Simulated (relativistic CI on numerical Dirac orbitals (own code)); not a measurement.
**Electric-dipole transitions in Fr VI**

These numbers are calculated, not measured: Dirac-Coulomb-Breit CI, orbitals from a KLI potential per configuration, model QED, valence Slater integrals scaled by 0.85, P86 correlation energy added to each configuration (own radial code, finite nucleus).

Configurations in the expansion (outside the closed core [Xe] 4f14): 5d¹⁰6s²6p², 5d¹⁰6s6p³, 5d¹⁰6s²6p6d, 5d¹⁰6p⁴, 5d¹⁰6s²6p5f, 5d¹⁰6s²6p6f, 5d¹⁰6s6p²6d, 5d¹⁰6s²6p7s, 5d¹⁰6s²6p7p, 5d¹⁰6s²6p6g, 5d¹⁰6s²5f6d, 5d¹⁰6s6p²6f, 5d¹⁰6s²6p7d, 5d¹⁰6s²6p8s, 5d¹⁰6s6p²5f, 5d¹⁰6s6p²6g, 5d¹⁰6s²6p8p, 5d¹⁰6s6p²7s, 5d¹⁰6s²6p5g, 5d¹⁰6s6p6d², 5d⁹6s²6p²5f, 5d¹⁰6p³5f, 5d¹⁰6s6p5f², 5d¹⁰6p³7s, 5d¹⁰6s²6f7s, 5d¹⁰6p³6d, 5d¹⁰6s²5f7s, 5d¹⁰6s²5f², 5d¹⁰6s5f²6d, 5d¹⁰6s²6d², 5d¹⁰6s6d³, 5d¹⁰6p²5f², 5d¹⁰6p5f²6d, 5d¹⁰6p5f³, 5d¹⁰6p5f²6f, 5d¹⁰6p5f²7s, 5d¹⁰6s²6f², 5d¹⁰6s6d6f², 5d¹⁰6p²6d², 5d¹⁰6p6d³, 5d¹⁰6p5f6d², 5d¹⁰6p6d²6f, 5d¹⁰6p6d²7s, 5d¹⁰6s²5g², 5d¹⁰6s5g²6d, 5d¹⁰6s6p5f6d, 5d¹⁰6s5f6d², 5d¹⁰6s5f6d6f, 5d¹⁰6s5f6d7s, 5d¹⁰6s²5f6f. Double excitations out of closed p, d and f shells are left out; levels of such configurations are missing from the list, as are those of other unlisted configurations, and high levels can miss mixing partners. These lack a partner that the ground configuration has and come out too high: 5d⁹6s²6p²5f, 5d¹⁰6s6p²6f, 5d¹⁰6s6p²6g, 5d¹⁰6s6p²7s, 5d¹⁰6s6p²5f.

```
λ vac (Å)                  Lower                   Upper   A (s⁻¹)        gf  Branching (%)
   417.23   5d¹⁰6s²6p5f ³G4 [13]  5d¹⁰6s²6p6g ³H°5 [253]  1.90e+10  5.46e+00           95.3
   455.02    5d¹⁰6s6p³ ³D°3 [11]   5d¹⁰6s6p²6d ³F4 [200]  1.91e+10  5.34e+00           96.0
   460.48     5d¹⁰6s6p³ ⁵S°2 [6]   5d¹⁰6s6p²6d ⁵P2 [104]  2.59e+10  4.12e+00           87.9
   465.85   5d¹⁰6s²6p5f ³G3 [10]  5d¹⁰6s²5f6d ³H°4 [188]  3.09e+10  9.04e+00           93.5
   466.74   5d¹⁰6s²6p5f ³G4 [13]  5d¹⁰6s²5f6d ³H°5 [201]  2.29e+10  8.23e+00           92.8
   469.25     5d¹⁰6s²6p² ³P0 [1]   5d¹⁰6s²6p6d ³D°1 [15]  2.85e+10  2.82e+00           98.8
   474.00     5d¹⁰6s²6p² ¹D2 [3]   5d¹⁰6s²6p6d ³D°3 [33]  2.33e+10  5.50e+00           95.2
   475.02     5d¹⁰6s²6p² ¹D2 [3]   5d¹⁰6s²6p6d ³D°2 [32]  2.10e+10  3.55e+00           65.0
   492.47   5d¹⁰6s²6p5f ³F4 [26]  5d¹⁰6s²6p5g ³G°5 [268]  2.40e+10  9.61e+00           77.4
   497.76   5d¹⁰6s²6p5f ³G5 [27]  5d¹⁰6s²6p5g ³H°6 [264]  2.32e+10  1.12e+01           96.1
   509.35   5d¹⁰6s²6p5f ³G5 [27]  5d¹⁰6s²5f7s ³F°4 [259]  2.71e+10  9.47e+00           89.7
   512.61     5d¹⁰6s²6p² ³P2 [4]     5d¹⁰6s6p³ ¹P°1 [44]  2.44e+10  2.89e+00           72.6
   550.55     5d¹⁰6s²6p² ³P2 [4]     5d¹⁰6s6p³ ³P°2 [40]  2.03e+10  4.61e+00           97.6
   552.22  5d¹⁰6s²6p6d ¹F°3 [39]    5d¹⁰6s²6d² ¹G4 [272]  4.71e+10  1.94e+01           86.5
   559.41     5d¹⁰6s²6p² ¹D2 [3]     5d¹⁰6s6p³ ¹D°2 [20]  1.16e+10  2.72e+00           67.9
   561.79     5d¹⁰6s²6p² ³P2 [4]   5d¹⁰6s²6p6d ¹F°3 [39]  2.53e+10  8.37e+00           91.8
   577.79  5d¹⁰6s²6p6d ³F°3 [18]   5d¹⁰6s6p²6d ³G4 [130]  1.66e+10  7.50e+00           93.9
   578.07     5d¹⁰6s²6p² ³P1 [2]   5d¹⁰6s²6p6d ³P°2 [17]  1.24e+10  3.11e+00           99.8
   597.59     5d¹⁰6s²6p² ¹D2 [3]   5d¹⁰6s²6p6d ³F°3 [18]  8.65e+09  3.24e+00           99.0
   612.73  5d¹⁰6s²6p6d ³F°4 [29]   5d¹⁰6s6p²6d ³G5 [195]  1.53e+10  9.49e+00           99.9
```

Terms are leading LS components. Brackets give the number of a level in order of energy, since labels repeat. The list gives strong lines, with weight on those to low levels, without lines whose two gauges differ by over a factor of 2.5, among the lowest 400 of 5984 levels, so that lines to higher ones, which can be the strongest, are missing. Levels whose partners in the same complex of configurations lie outside the list can be far off, and so can their lines. Rates are taken at the computed energies, electric ones in the length gauge.

At this charge configurations can still be misplaced by up to about 7 % of their energy. Levels and lines within the n = 5 or 6 shells can be off by up to 10 % or somewhat more, and those that change n by about 2 %, since core polarisation is missing. Levels that differ in their count of f electrons can be misplaced by several ten thousand cm⁻¹, since the correlation energy of f electrons is missing or only estimated; rates across such gaps can be off by orders of magnitude.

LS names give the leading component of a level, which can be under half, so a name can repeat, a term be missing and a line seem to break the LS rules.

Timing: the calculation behind this took 20 s on one thread of Intel Xeon Platinum 8259CL (Skylake/Cascade Lake). The host was shared, so the time is rough.
